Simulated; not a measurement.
Reaction (isomerisation): `[SiH3]C1=CN1[SiH3]` → `[SiH3]/N=C1\C[SiH2]1`

Calculated with an electronic-structure code (gas phase, PBE0-D4/def2-TZVP geometries, no zero-point term in ΔE). CCSD(T)/CBS is the MP2 limit (def2-TZVPP, def2-QZVPP) plus CCSD(T) − MP2 in def2-TZVPP, frozen cores. DFT in def2-TZVPP. B3LYP here is the variant with VWN-RPA as its local correlation; programs differ in this.

**Question.** Is it downhill or uphill in electronic energy at CCSD(T)/CBS, and by how much? (Estimate.)

**Answer.** Computed: Downhill: ΔE = -129.9 kJ/mol.

**Question.** What do these levels give: PBE-D4, PBE0-D4, B3LYP-D4, ωB97X-V, ωB97M-V, PBE, r2SCAN, MP2/def2-TZVPP, SCS-MP2/def2-TZVPP, CCSD/def2-TZVPP, CCSD(T)/def2-TZVPP, CCSD/CBS(def2)? (Estimate.)

**Answer.** The program gave: PBE-D4 -143.1, PBE0-D4 -145.4, B3LYP-D4 -137.2, ωB97X-V -137.9, ωB97M-V -139.0, PBE -143.2, r2SCAN -144.1, MP2/def2-TZVPP -128.9, SCS-MP2/def2-TZVPP -125.5, CCSD/def2-TZVPP -134.8, CCSD(T)/def2-TZVPP -133.0, CCSD/CBS(def2) -131.6 kJ/mol.

Largest T1 diagnostic among the species: 0.014.

Wall-clock times of runs on species here (12 atoms): PBE-D4/def2-TZVPP single point (2 runs), 2.3 to 2.9 s each; CCSD(T)/def2-TZVPP single point (2 runs), 83 s to 2.9 min each. They ran on 4 threads of Arm Neoverse V2 or Intel Xeon Platinum 8375C. The hosts were shared, so the times are rough. The program was a development build.
